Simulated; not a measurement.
# Reading a saddle point

A first-order saddle point of CH6FNSn, closed shell, PBE0-D4/def2-TZVP, with one imaginary mode of 521i cm⁻¹:

Sn1  (-1.161, -0.237, -0.990)
F2  (0.666, -2.061, -1.072)
N3  (0.160, -0.302, 0.394)
C4  (0.727, 0.821, 1.091)
H5  (0.689, -1.360, -0.214)
H6  (-2.037, -1.538, -1.604)
H7  (-1.737, 1.304, -1.503)
H8  (0.627, 0.684, 2.175)
H9  (0.267, 1.786, 0.846)
H10  (1.799, 0.902, 0.877)
(Å)

Program: an electronic-structure code. Basis: def2-TZVPP and def2-QZVPP. Cores are frozen in the correlated methods. Filled d shells of the heavier atoms are correlated. Core potentials replace the inner electrons of the atoms past krypton. The def2 sets are not built for correlating such inner shells, so the correlated values are less sure here. Extrapolation: Hartree–Fock as exp(−7.88 √X), correlation as X^−2.97.

Problem. Which contacts change along the imaginary mode, and what lies on either side? (A judgement: the text doesn't fix the answer.)

Solution. Computed: The step is CH₆FNSn ([CH3][NH][SnH2][F]) → CH₅NSn ([CH3][N][SnH2]) + HF, with the molecules in contact on both sides. Shortening one way: F2–H5; lengthening the same way: Sn1–F2, N3–H5.
```
  pair  one side (Å)  saddle (Å)  other side (Å)
 F2–H5          3.54        1.11            0.98
Sn1–F2          1.94        2.58            3.58
 N3–H5          1.01        1.33            1.56
```

Problem. Which side is lower, and how far does the saddle lie above each? (Judge from chemistry; the value comes from the calculation.)

Solution. By the calculation: The side with Sn1–F2, N3–H5 short is lower by 55.07 kcal/mol; the saddle lies 61.72 kcal/mol above it and 6.65 kcal/mol above the other (CCSD(T) at an estimated basis limit (MP2 extrapolated from triple and quadruple zeta, plus CCSD(T) − MP2 in triple zeta); electronic energies).

T1 diagnostic: at most 0.023. The restricted Hartree–Fock reference is unstable towards an unrestricted one at one or more of these structures.

Labels in which every atom is bracketed show which atoms are joined, not bond orders.

For scale, one of the runs: CCSD(T)/def2-TZVPP, 227 basis functions, launched by `dft run in.yaml --threads 4 --pin off --events-out ev --progress --plain --max-ram 9574MiB`. Hardware: 4 CPU threads of an Arm Neoverse V2, shared host. Wall time 2.8 min; peak host memory 4.4 GiB.
